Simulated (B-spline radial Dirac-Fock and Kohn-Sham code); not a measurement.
## Magnetic form factor of the 4d shell of Fr⁴⁷⁺

System: the Fr⁴⁷⁺ ion, configuration 1s2 2s2 2p6 3s2 3p6 3d10 4s2 4p6 4d4.

Model: relativistic Hartree-Fock (Dirac-Fock) wave functions, averaged over the configuration. Program: a radial finite-basis atomic code. ⟨j_K⟩ is the integral of the 4d radial density with the spherical Bessel function j_K(4πsr), s = sin θ/λ.

```
s (Å⁻¹)    ⟨j0⟩    ⟨j2⟩    ⟨j4⟩
      0  1.0000  0.0000  0.0000
   0.05  0.9976  0.0009  0.0000
    0.1  0.9906  0.0037  0.0000
   0.15  0.9790  0.0084  0.0000
    0.2  0.9629  0.0147  0.0001
   0.25  0.9426  0.0227  0.0002
    0.3  0.9183  0.0322  0.0004
   0.35  0.8902  0.0430  0.0007
    0.4  0.8588  0.0549  0.0012
   0.45  0.8244  0.0677  0.0018
    0.5  0.7873  0.0813  0.0027
    0.6  0.7068  0.1098  0.0054
    0.7  0.6209  0.1385  0.0093
    0.8  0.5328  0.1656  0.0148
    0.9  0.4459  0.1898  0.0219
      1  0.3629  0.2096  0.0305
    1.1  0.2860  0.2243  0.0404
    1.2  0.2172  0.2333  0.0514
    1.4  0.1077  0.2339  0.0750
    1.6  0.0371  0.2141  0.0975
```

Radial moments of the shell: ⟨r²⟩ = 0.1278, ⟨r⁴⟩ = 0.02382, ⟨r⁶⟩ = 0.005813 in powers of bohr.

Values without a named source are computed, but for edge energies of neutral atoms, which are taken from tables.
